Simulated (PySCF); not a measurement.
# Db⁹⁹⁺: ionisation energy

Db⁹⁹⁺ [He] 2s2 2p2 (3P) → Db¹⁰⁰⁺ [He] 2s2 2p1 (2P), as a difference of total energies. All numbers are calculated (PySCF 2.14, the spin-free X2C one-electron Hamiltonian (Gaussian nucleus), in an uncontracted even-tempered set (17 s from 99 bohr⁻², ratio 2.2; 13 p from 130 bohr⁻², ratio 2.2; 5 d from 470 bohr⁻², ratio 2.4; 5 f from 700 bohr⁻², ratio 2.4; 4 g from 1100 bohr⁻², ratio 2.4)). Correlated levels: nothing frozen; virtual orbitals above 40 to 60 times the deepest correlated orbital energy dropped. The calculations carry no spin-orbit coupling.

```csv
method,ionisation energy (eV)
UHF,38120.3
MP2 (all electrons),38121.1
SCS-MP2 (all electrons),38120.8
CCSD (all electrons),38121.1
CCSD(T) (all electrons),38121.1
```

Spin-orbit coupling is strong in these open shells (close to jj coupling). The scalar numbers leave it out and a first-order estimate fails, so it can dominate the gap to the real levels.

For this ion Breit and QED terms and the two-electron picture change, all absent here, outweigh the differences among the correlated methods.

For comparison: 43800 ± 500 eV (theoretical estimate listed by NIST; NIST Atomic Spectra Database, ionization energies).
